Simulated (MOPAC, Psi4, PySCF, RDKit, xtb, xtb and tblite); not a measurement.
Two geometries of SMILES CC(/C=C\B(O)O)C, relaxed at GFN2-xTB with one dihedral held; other torsions can differ between them too.

Structure A

```
19

C     -1.3273     0.7211     1.5842
C     -0.8557     0.3147     0.1895
C     -2.0560     0.1586    -0.7517
C     -0.1116    -0.9836     0.2391
C      0.8711    -1.3502    -0.5823
B      1.5350    -0.5197    -1.7385
O      1.1046     0.7169    -2.0785
O      2.5863    -1.0218    -2.4575
H     -1.8519     1.6731     1.5449
H     -2.0054    -0.0271     1.9911
H     -0.4808     0.8235     2.2601
H     -0.1998     1.0846    -0.2212
H     -2.6278     1.0830    -0.7882
H     -2.7098    -0.6409    -0.4075
H     -1.7096    -0.0787    -1.7536
H     -0.4663    -1.6784     0.9940
H      1.2800    -2.3466    -0.4307
H      1.6079     1.1008    -2.7982
H      2.8840    -1.8947    -2.2091
```

Structure B

```
19

C     -1.3932     0.4973     1.6524
C     -0.9995     0.3140     0.1816
C     -2.2346     0.0633    -0.6745
C      0.0576    -0.7506     0.0855
C      0.0200    -1.9013    -0.5736
B     -1.1237    -2.5643    -1.4386
O     -1.1510    -2.3770    -2.7744
O     -2.0482    -3.4188    -0.9039
H     -2.1029     1.3149     1.7565
H     -1.8556    -0.4112     2.0336
H     -0.5199     0.7198     2.2616
H     -0.5342     1.2499    -0.1569
H     -2.9136     0.9111    -0.6029
H     -2.7628    -0.8263    -0.3411
H     -1.9533    -0.0702    -1.7148
H      0.9517    -0.4943     0.6463
H      0.9112    -2.5197    -0.5063
H     -1.8464    -2.8678    -3.2152
H     -2.0024    -3.5507     0.0410
```

### Question
Which is lower in energy at the level PBE0-D3(BJ)/def2-SVP // GFN2-xTB run with Psi4, and by how much?

### Answer
A is lower, by 9.17 kJ/mol (dihedral C1–C2–C4–C5: -150° in A, 120° in B).

E(B) − E(A) in kJ/mol at the other levels, on the same two geometries: GFN2-xTB (xtb and tblite) 11.00; PBE0/def2-SVP // GFN2-xTB (Psi4) 10.59; PBE/def2-SVP // GFN2-xTB (Psi4) 10.36; PBE-D3(BJ)/def2-SVP // GFN2-xTB (Psi4) 8.88; UFF // GFN2-xTB (RDKit) 71.98; PM7, restricted, heats of formation // GFN2-xTB (MOPAC) 10.63; AM1, restricted, heats of formation // GFN2-xTB (MOPAC) 9.59; GFN1-xTB // GFN2-xTB (xtb) 13.89; restricted B3LYP/6-31G*, spherical d, density fitting // GFN2-xTB (PySCF) 14.94; restricted MP2 (frozen core)/6-31G*, spherical d // GFN2-xTB (PySCF) 11.65.
